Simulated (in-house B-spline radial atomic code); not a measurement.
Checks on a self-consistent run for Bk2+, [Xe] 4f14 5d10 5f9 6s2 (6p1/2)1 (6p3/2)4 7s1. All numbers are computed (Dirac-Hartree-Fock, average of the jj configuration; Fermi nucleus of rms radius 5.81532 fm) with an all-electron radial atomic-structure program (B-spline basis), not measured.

```tsv
orbital	q	ε (Eh)	<1/r>	<r²>	small-component weight
1s1/2	2	-4872.01517	135.015	0.000224825	0.1442
2s1/2	2	-936.57286	34.5685	0.00327957	0.034375
2p1/2	2	-903.91312	34.5199	0.00223574	0.034545
2p3/2	4	-720.11150	24.2248	0.00339163	0.028552
3s1/2	2	-244.20097	12.5069	0.0212321	0.011907
3p1/2	2	-229.30622	12.4081	0.0189953	0.011865
3p3/2	4	-185.96840	9.68819	0.025018	0.010118
3d3/2	4	-162.82243	9.57101	0.0186969	0.0099727
3d5/2	6	-154.36733	9.05253	0.0202851	0.0095466
4s1/2	2	-66.36641	5.35344	0.0973284	0.0043861
4p1/2	2	-59.48868	5.24262	0.096543	0.004286
4p3/2	4	-47.75697	4.33864	0.121894	0.0036594
4d3/2	4	-36.88249	4.15654	0.119764	0.0034318
4d5/2	6	-34.75396	3.97462	0.127697	0.0032739
4f5/2	6	-20.41684	3.7147	0.117982	0.0029095
4f7/2	8	-19.84514	3.64656	0.121728	0.0028442
5s1/2	2	-16.16540	2.38177	0.410572	0.0014371
5p1/2	2	-13.29922	2.26722	0.44284	0.0013361
5p3/2	4	-10.38796	1.93699	0.555642	0.0011164
5d3/2	4	-6.09999	1.71641	0.685581	0.00090973
5d5/2	6	-5.65923	1.64217	0.737811	0.00085192
5f5/2	3.8571	-1.09489	1.15042	1.59353	0.00044949
5f7/2	5.1429	-1.05062	1.11516	1.70065	0.00042509
6s1/2	2	-3.04135	0.997091	2.01716	0.00034827
6p1/2	1	-2.17665	0.900476	2.44416	0.00029199
6p3/2	4	-1.63107	0.748937	3.32089	0.00021015
7s1/2	1	-0.69912	0.370098	12.711	5.3611e-05
```

Electron-electron repulsion V_ee = 11343.8780 hartree.

What total energy follows from the eigenvalues?

The eigenvalues count the repulsion twice, so E = Σqε - V_ee = -20837.829 - 11343.878 = -32181.707 hartree; the run printed -32181.707.

Does the Dirac virial theorem hold?

For a point nucleus E = -2c²Σq·w, with w the small-component weight. Here Σq·w = 0.85576 and c = 137.0360, so the ratio E/(-2c²Σq·w) is 1.001289; the finite nucleus accounts for the departure from 1.

What diamagnetic shielding (Lamb formula) and susceptibility (Langevin formula) do the radii give?

σ = (α²/3)Σq<1/r> = 866.967/(3·137.036²) = 15389 ppm, and χ = -0.79199×10⁻⁶·Σq<r²> = -49.63×10⁻⁶ cm³/mol with Σq<r²> = 62.669 bohr². Both are non-relativistic formulas without the paramagnetism of open shells; for so heavy an element the full relativistic shielding is larger by tens of per cent and can be twice as large.

The calculation behind this took 1.9 s of wall time on one thread (processor not recorded).
